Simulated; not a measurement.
The same molecule with X = B, Ga, In. PBE0-D4/def2-TZVP geometries, multiplicity 1. Each molecule was computed in one conformer, which needn't be the lowest.

Elements past krypton have def2 core potentials. Scalar relativity is left out up to krypton.

```tsv
X	molecule	mean X–C bond length / Å	mean X–O bond length / Å	mean X–S bond length / Å	LUMO energy (B3LYP/def2-TZVPP) / eV	HOMO energy (ωB97M-V/def2-TZVPP) / eV	HOMO–LUMO gap (ωB97M-V/def2-TZVPP) / eV
B	`COB(C)S`	1.566	1.353	1.831	0.21	-9.81	11.82
In	`C[O][In]([CH3])[SH]`	2.135	1.990	2.373	-1.22	-9.42	9.98
```

(1) Give the row for X = Ga, `C[O][Ga]([CH3])[SH]`. (An estimate is asked.)

## Answers

(1) The calculation gave: 
| X | molecule | mean X–C bond length / Å | mean X–O bond length / Å | mean X–S bond length / Å | LUMO energy (B3LYP/def2-TZVPP) / eV | HOMO energy (ωB97M-V/def2-TZVPP) / eV | HOMO–LUMO gap (ωB97M-V/def2-TZVPP) / eV |
| --- | --- | --- | --- | --- | --- | --- | --- |
| Ga | `C[O][Ga]([CH3])[SH]` | 1.954 | 1.787 | 2.195 | -0.63 | -9.57 | 10.88 |

From B to In the mean X–C bond length rises at each step, by 0.569 Å in all; the mean X–O bond length rises at each step, by 0.637 Å in all; the mean X–S bond length rises at each step, by 0.542 Å in all; the LUMO energy (B3LYP/def2-TZVPP) falls at each step, by 1.43 eV in all; the HOMO energy (ωB97M-V/def2-TZVPP) rises at each step, by 0.39 eV in all; the HOMO–LUMO gap (ωB97M-V/def2-TZVPP) falls at each step, by 1.84 eV in all. Bonds lengthen as the atom grows down the group.

B3LYP here is the variant with VWN-RPA as its local correlation; programs differ in this.

Positive LUMOs are unbound, so they and the gaps depend on the basis.

Wall times of runs on species here (12 atoms): PBE0-D4/def2-TZVPP single point (3 runs), 2.1 to 18 s each on 2 to 4 threads, plus one NVIDIA H100 GPU for 2 of the runs; PBE0-D4/def2-TZVP vibrational analysis (3 runs), 90 s to 3.4 min each on 2 to 4 threads, plus one NVIDIA H100 GPU for 2 of the runs. They ran on AMD EPYC 7R13 or AMD EPYC 9B14 (where recorded). Some hosts and some GPUs were shared with other jobs. The program was a development build.
